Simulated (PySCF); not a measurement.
## (EtZn-mu-SMe)2: computed shieldings and shifts

(EtZn-mu-SMe)2, C6H16S2Zn2, point group C1.

Bonds: Zn1-C2, Zn1-S4, Zn1-S9, C2-C3, S4-C5, S4-Zn6, Zn6-C7, Zn6-S9, C7-C8, S9-C10. C2 carries H11, H12; C3 carries H13, H14, H15; C5 carries H16, H17, H18; C7 carries H19, H20; C8 carries H21, H22, H23; C10 carries H24, H25, H26.

GIAO calculations in PySCF 2.14 on the PBE0-D3(BJ)/def2-SVP structure: isolated species, non-relativistic, equivalent atoms averaged; basis pcSseg-1 (pcSseg-2 on Zn).

**Question.** Give the isotropic shieldings (ppm) with B3LYP, PBE, PBE0.

**Answer.** 
| atoms | environment | B3LYP | PBE | PBE0 |
| --- | --- | --- | --- | --- |
| Zn1/Zn6 | Zn bonded to C, 2 S | 1463 | 1394 | 1486 |
| S4/S9 | sulfur bonded to C, 2 Zn | 614 | 596 | 651 |
| C3/C8 | carbon bonded to C, 3 H | 164.2 | 165.2 | 170.5 |
| C5/C10 | carbon bonded to S, 3 H | 166.0 | 166.2 | 172.0 |
| C2/C7 | carbon bonded to C, Zn, 2 H | 171.9 | 169.9 | 179.6 |
| H16/H17/H18/H24/H25/H26 | hydrogen on a carbon bonded to S | 29.24 | 28.99 | 29.14 |
| H13/H14/H15/H21/H22/H23 | hydrogen on a carbon bonded to C | 30.06 | 29.86 | 30.00 |
| H11/H12/H19/H20 | hydrogen on a carbon bonded to C, Zn | 30.72 | 30.33 | 30.70 |
| HOMO–LUMO gap (eV) | – | 5.44 | 3.92 | 5.87 |

**Question.** And the chemical shifts, against references computed in the same way?

**Answer.** 
```csv
atoms,"nucleus, reference",B3LYP,PBE,PBE0
S4/S9,"³³S, CS2",-128,-105,-155
C3/C8,"¹³C, TMS",15.0,14.9,14.0
C5/C10,"¹³C, TMS",13.2,13.9,12.4
C2/C7,"¹³C, TMS",7.3,10.2,4.8
H16/H17/H18/H24/H25/H26,"¹H, TMS",2.14,2.21,2.13
H13/H14/H15/H21/H22/H23,"¹H, TMS",1.32,1.34,1.27
H11/H12/H19/H20,"¹H, TMS",0.66,0.87,0.57
```

**Question.** Which part of the shielding of Zn1/Zn6 depends on the functional?

**Answer.** Diamagnetic: B3LYP 2531, PBE 2531, PBE0 2531 ppm; paramagnetic: B3LYP -1068, PBE -1137, PBE0 -1044 ppm. The diamagnetic part, set mainly by inner electrons, hardly moves; the paramagnetic part goes with low-lying magnetically allowed excitations and carries the spread.

The averaged S atoms aren't alike in the static structure (σ from 592 to 635 ppm); the average presumes fast exchange among these sites.

Wall-clock times with 26 atoms in the input: B3LYP/pcSseg-1 Zn:pcSseg-2 NMR shielding, 65 s; PBE/pcSseg-1 Zn:pcSseg-2 NMR shielding, 78 s; PBE0/pcSseg-1 Zn:pcSseg-2 NMR shielding, 83 s. They ran on 2 threads of AMD EPYC 9R45. The times give a sense of scale, and aren't a controlled comparison. The hosts were shared, so the times are rough.
